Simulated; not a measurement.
Values are calculated unless marked as measured or tabulated.
Species: the neon ion Ne2.25+. Configuration: [He] 2s2 2p(up 2, down 1.75) (fractional occupations, a model configuration). Level of theory: non-relativistic Kohn-Sham, SCAN, spin-polarised, spherical densities, point nucleus; meta-GGA in the generalised Kohn-Sham scheme (a radial shooting solver on a logarithmic mesh with Libxc functionals).

Unscreened Slater integrals over Kohn-Sham orbitals (hartree). They are taken over the spin-up orbitals.

integral     value
F0(2p,2p)   1.1580
F2(2p,2p)  0.53159
F0(2p,2s)   1.1268
G1(2p,2s)  0.68133
F0(2p,1s)   1.6357
G1(2p,1s)  0.20352
F0(2s,2s)   1.1082
F0(2s,1s)   1.5659
G0(2s,1s)  0.12310
F0(1s,1s)   5.9611

Derived for the open shells (J is the average intra-shell exchange parameter used in DFT+U). 2p: J = F2/5 = 0.1063 hartree.

The calculation behind this took 0.06 s of wall time on one thread (processor not recorded).
